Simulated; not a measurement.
Cost and result for the atomization energy of CH8Ge2O2 (`[OH][GeH2][CH2][GeH2][OH]`) (13 atoms, 12 bonds).

```json
{"atom": "O1", "x (Å)": "-0.301", "y (Å)": "-1.813", "z (Å)": "-0.409"}
{"atom": "Ge2", "x (Å)": "-0.941", "y (Å)": "-0.333", "z (Å)": "-1.211"}
{"atom": "C3", "x (Å)": "-0.552", "y (Å)": "1.069", "z (Å)": "0.066"}
{"atom": "Ge4", "x (Å)": "1.154", "y (Å)": "0.782", "z (Å)": "0.991"}
{"atom": "O5", "x (Å)": "1.064", "y (Å)": "-0.746", "z (Å)": "1.888"}
{"atom": "H6", "x (Å)": "-0.330", "y (Å)": "-2.601", "z (Å)": "-0.955"}
{"atom": "H7", "x (Å)": "-0.185", "y (Å)": "-0.146", "z (Å)": "-2.542"}
{"atom": "H8", "x (Å)": "-2.445", "y (Å)": "-0.546", "z (Å)": "-1.483"}
{"atom": "H9", "x (Å)": "-1.347", "y (Å)": "1.113", "z (Å)": "0.813"}
{"atom": "H10", "x (Å)": "-0.527", "y (Å)": "2.029", "z (Å)": "-0.457"}
{"atom": "H11", "x (Å)": "1.415", "y (Å)": "1.867", "z (Å)": "2.047"}
{"atom": "H12", "x (Å)": "2.297", "y (Å)": "0.747", "z (Å)": "-0.049"}
{"atom": "H13", "x (Å)": "0.699", "y (Å)": "-1.423", "z (Å)": "1.301"}
```

Total charge 0; spin multiplicity 1. Correlated methods include outer-core shells of Ge, which these sets cover unevenly. Scalar relativity is left out up to krypton. Geometry: relaxed with PBE0-D4/def2-TZVP. It is one conformer, not always the lowest. Program: an electronic-structure code. All runs use 2 threads of an AMD EPYC 7R13 on a shared host and a share of an NVIDIA H100 80 GB. Times are those of one run each, without the atoms' runs, and a repeat can differ threefold. Electronic energies, without spin–orbit coupling; frozen cores. CCSD(T)/CBS adds CCSD(T) − MP2 in def2-TZVPP to the MP2 limit, and its time is that of the two runs behind it. T1 = 0.011. With those shells the extrapolation isn't a true limit. B3LYP takes the VWN-RPA correlation (the form of Gaussian; ORCA's B3LYP/G).

CCSD(T)/CBS is a level of theory with its own doubt, some kJ/mol a heavy atom from the limit and from the frozen cores, so smaller differences don't rank the functionals.

```csv
level,functions,wall time
B2PLYP/def2-TZVPP,301,10 s
PBE-D4/def2-TZVPP (with forces),301,11 s
ωB97M-V/def2-TZVPP (with forces),301,12 s
r2SCAN-D4/def2-TZVPP (with forces),301,12 s
MP2/def2-QZVPP,589,13 s
PBE0-D4/def2-TZVPP,301,14 s
B3LYP-D4/def2-TZVPP (with forces),301,14 s
CCSD(T)/def2-TZVPP,301,15 s
ωB97X-V/def2-TZVPP,301,16 s
CCSD(T)/CBS(def2),–,28 s
```

Problem. What atomization energy does each give, and how far from CCSD(T)/CBS? (Best estimate.)

Solution. The calculation gave: 
| level | atomization (kJ/mol) | difference from CCSD(T)/CBS | per bond |
| --- | --- | --- | --- |
| B2PLYP/def2-TZVPP | 4248.1 | -93.0 | -7.7 |
| PBE-D4/def2-TZVPP (with forces) | 4328.0 | -13.1 | -1.1 |
| ωB97M-V/def2-TZVPP (with forces) | 4293.2 | -47.9 | -4.0 |
| r2SCAN-D4/def2-TZVPP (with forces) | 4312.0 | -29.1 | -2.4 |
| MP2/def2-QZVPP | 4345.6 | 4.5 | 0.4 |
| PBE0-D4/def2-TZVPP | 4259.3 | -81.8 | -6.8 |
| B3LYP-D4/def2-TZVPP (with forces) | 4273.2 | -67.9 | -5.7 |
| CCSD(T)/def2-TZVPP | 4245.5 | -95.6 | -8.0 |
| ωB97X-V/def2-TZVPP | 4327.7 | -13.4 | -1.1 |
| CCSD(T)/CBS(def2) | 4341.1 | 0.0 | 0.0 |

The D4 term adds +47.7 kJ/mol with B3LYP and +25.2 kJ/mol with PBE0; it sums over pairs of atoms, weighted by their polarisabilities, and B3LYP, whose exchange is more repulsive, gets the larger term. In def2-TZVPP, CCSD(T) changes the Hartree–Fock value by +1196.1 kJ/mol (the triples alone add +63.6 kJ/mol) and MP2 changes it by +1240.6 kJ/mol; breaking electron pairs costs correlation energy, which Hartree–Fock lacks. From PBE to PBE0 (25 % exact exchange), in def2-TZVPP and without D4, the atomization energy moves by −64.3 kJ/mol: exact exchange takes away binding that semilocal exchange gives to molecules.

For some Ge, Se and Sn compounds the MP2-based and the directly extrapolated limit differ by 10 to 25 kJ/mol.
